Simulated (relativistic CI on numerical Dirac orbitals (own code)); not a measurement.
One change at a time: Pu20+

Base calculation: Dirac-Coulomb-Breit CI, separate exchange-only KLI orbitals for each configuration, model QED, unscaled Slater integrals.

CI space (outside the closed core [Kr] 4d10 4f14): 5s2 5p6 5d6, 5s2 5p6 5d5 5f, 5s2 5p5 5d7, 5s2 5p6 5d5 6s, 5s2 5p4 5d8, 5s2 5p6 5d5 5g, 5s 5p6 5d7, 5s2 5p6 5d5 6p, 5s2 5p6 5d4 6s2, 5s2 5p6 5d4 5f 6s, 5s2 5p6 5d5 6d, 5p6 5d8, 5s2 5p6 5d5 7s, 5s 5p6 5d5 6s2, 5s 5p6 5d6 6s, 5p6 5d7 6s. Levels of other configurations are missing.

Variants: (1) only the first 3 configurations. Shifts of the energy above 5s2 5p6 5d6 3F_4, in cm⁻¹, for the lowest level and the first level of each name with at least 55 % of one term (blank where a level changes its place among those of its configuration and J or its character, or is not in the variant):

```csv
Level,Base,Δ(1)
5s2 5p6 5d6 3F_4,0,0
5s2 5p6 5d6 5D_3,76125,-1023
5s2 5p6 5d6 3G_5,99189,-1488
5s2 5p6 5d6 3H_6,101584,-2743
5s2 5p6 5d6 3P_1,132349,+3791
5s2 5p6 5d6 5D_2,165660,-146
5s2 5p6 5d6 5D_0,170959,+493
5s2 5p6 5d6 3H_5,189557,-2001
5s2 5p6 5d6 1I_6,199115,-3047
5s2 5p6 5d6 1D_2,269871,+7215
5s2 5p6 5d6 1S_0,297157,+8983
5s2 5p5 5d7 5G°_6,907985,-6324
5s2 5p5 5d7 3P°_0,925622,-6303
5s2 5p5 5d7 5G°_5,996766,-6311
```

At this charge energies of transitions that change n are usually good to better than 1 %, and those within a shell (Δn = 0) to a few per cent. Terms inside the open d or f shell come out too wide with unscaled integrals, by 10 to 20 % near the neutral atom and by less at high charge.

Ionisation energy from one configuration of each of the two ions, the ground ones as tabulated or assumed: base 503.062 eV. The NIST ASD value (theoretical) is 503 ± 4 eV.

LS names give the leading component of a level, which can be under half, so a name can repeat, a term be missing and a line seem to break the LS rules.

Of two timed runs behind this, the shorter needed 0.88 s of wall time and the longer 3.4 s, on one thread (processor not recorded).
